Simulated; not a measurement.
A set of 12 reactions (ligand exchange), with CCSD(T)/CBS values in kJ/mol:

```tsv
reaction	ΔE
`C[CH2][Al]([OH])[O]C` + H–F → `C[CH2][Al]([OH])[F]` + CH₃OH	-56.5
`C[O][Hf]1234([F])([N](C)C)[C@H]5[C@@H]1[C@@H]2[C@@H]3[C@H]54` + HCl → `C[O][Hf]1234([Cl])([N](C)C)[C@H]5[C@@H]1[C@@H]2[C@@H]3[C@H]54` + H–F	-1.9
`C[O][Hf]1234([CH3])([N](C)C)[C@H]5[C@@H]1[C@@H]2[C@@H]3[C@H]54` + HCl → `C[O][Hf]1234([Cl])([N](C)C)[C@H]5[C@@H]1[C@@H]2[C@@H]3[C@H]54` + CH₄	-216.2
`C[O][Mo](=[NH])(=[NH])[N](C)C` + NH₃ → `C[O][Mo](=[NH])(=[NH])[NH2]` + `CNC`	19.7
`C[CH2][Al]([OH])[O]C` + `O[SiH3]` → `C[O][Al]([OH])[O][SiH3]` + `CC`	-170.7
`C[CH2][Al]([OH])[O]C` + H₂S → `C[O][Al]([OH])[SH]` + `CC`	-120.4
`C[CH2][Al]([OH])[O]C` + HCl → `C[O][Al]([OH])[Cl]` + `CC`	-173.9
`C[CH2][Al]([OH])[O]C` + HBr → `C[O][Al]([OH])[Br]` + `CC`	-175.5
`C[O][Hf]1234([F])([N](C)C)[C@H]5[C@@H]1[C@@H]2[C@@H]3[C@H]54` + NH₃ → `C[O][Hf]1234([NH2])([N](C)C)[C@H]5[C@@H]1[C@@H]2[C@@H]3[C@H]54` + H–F	118.7
`C[CH2][Al]([OH])[O]C` + H₂S → `C[CH2][Al]([SH])[O]C` + H₂O	16.0
`C[O][Hf]1234([CH3])([N](C)C)[C@H]5[C@@H]1[C@@H]2[C@@H]3[C@H]54` + H–F → `C[O][Hf]1234([F])([N](C)C)[C@H]5[C@@H]1[C@@H]2[C@@H]3[C@H]54` + CH₄	-214.3
`C[CH2][Al]([OH])[O]C` + NH₃ → `C[CH2][Al]([NH2])[OH]` + CH₃OH	44.6
```

Computed with an electronic-structure code on PBE0-D4/def2-TZVP structures; ΔE is electronic, products minus reactants. CBS: MP2 limit from def2 TZ/QZ plus the TZ coupled-cluster correction, frozen cores. This one scheme is used for every species. DFT in def2-TZVPP. B3LYP here is the variant with VWN-RPA as its local correlation; programs differ in this. def2 core potentials past Kr. For Br, Hf, Mo outer-core shells are correlated without core-valence functions, which leaves a few kJ/mol of doubt a bond. Scalar relativity is left out up to krypton. Each species was taken in one conformer, which may not be the lowest. Close contacts that the SMILES don't draw, and that count in the energies: H···Hf 2.67 Å in `C[O][Hf]1234([F])([N](C)C)[C@H]5[C@@H]1[C@@H]2[C@@H]3[C@H]54`.

Q: Give the mean, mean absolute and largest difference (level minus CCSD(T)/CBS, kJ/mol) for: PBE-D4, B3LYP-D4, ωB97M-V, PBE, r2SCAN, PBE0, B3LYP, HF/def2-TZVPP, MP2/def2-TZVPP, SCS-MP2/def2-TZVPP, CCSD(T)/def2-TZVPP, MP2/def2-QZVPP, HF/CBS(def2), MP2/CBS(def2). (Estimate.)

A: The calculation gave: 
| level | mean | mean absolute | largest |
| --- | --- | --- | --- |
| PBE-D4 | 3.2 | 6.3 | 16.9 |
| B3LYP-D4 | 0.2 | 5.5 | -17.2 |
| ωB97M-V | 1.1 | 5.5 | -12.2 |
| PBE | 1.9 | 7.9 | 15.7 |
| r2SCAN | -2.1 | 7.6 | -21.9 |
| PBE0 | -1.3 | 5.7 | -14.0 |
| B3LYP | -1.7 | 9.4 | -25.5 |
| HF/def2-TZVPP | -11.6 | 18.3 | -31.6 |
| MP2/def2-TZVPP | -0.5 | 3.1 | 9.8 |
| SCS-MP2/def2-TZVPP | -1.0 | 4.1 | -7.8 |
| CCSD(T)/def2-TZVPP | 1.4 | 2.2 | 4.4 |
| MP2/def2-QZVPP | -1.2 | 3.7 | 9.8 |
| HF/CBS(def2) | -11.4 | 18.3 | -30.9 |
| MP2/CBS(def2) | -1.9 | 4.3 | 9.4 |

The largest T1 diagnostic in the set is 0.021, for `C[O][Mo](=[NH])(=[NH])[NH2]` (customary mark 0.02).

CCSD(T)/CBS is a level of theory with its own doubt, and the functionals carry their triple-zeta basis error, so these figures describe this set and don't rank the functionals.

Wall-clock times of runs on species here (2 to 29 atoms): PBE-D4/def2-TZVPP single point (25 runs), 0.2 to 10 s each on 2 to 11 threads, plus one NVIDIA H100 GPU for 9 of the runs; B3LYP-D4/def2-TZVPP single point (25 runs), 0.25 to 8.5 s each on 2 to 11 threads, plus one NVIDIA H100 GPU for 9 of the runs; wB97M-V/def2-TZVPP single point (25 runs), 0.55 to 13 s each on 2 to 11 threads, plus one NVIDIA H100 GPU for 9 of the runs; CCSD(T)/def2-QZVPP single point (9 runs), 0.75 s to 4.8 min each on 2 threads; MP2/def2-QZVPP single point (16 runs), 3.4 to 20 s each on 2 to 11 threads, plus one NVIDIA H100 GPU for 9 of the runs; PBE0-D4/def2-TZVP vibrational analysis (18 runs), 0.8 s to 2.5 min each on 2 to 4 threads, plus one NVIDIA H100 GPU for 2 of the runs. They ran on various AMD EPYC, Arm Neoverse and Intel Xeon processors (where recorded). Some hosts and some GPUs were shared, and the program was a development build.
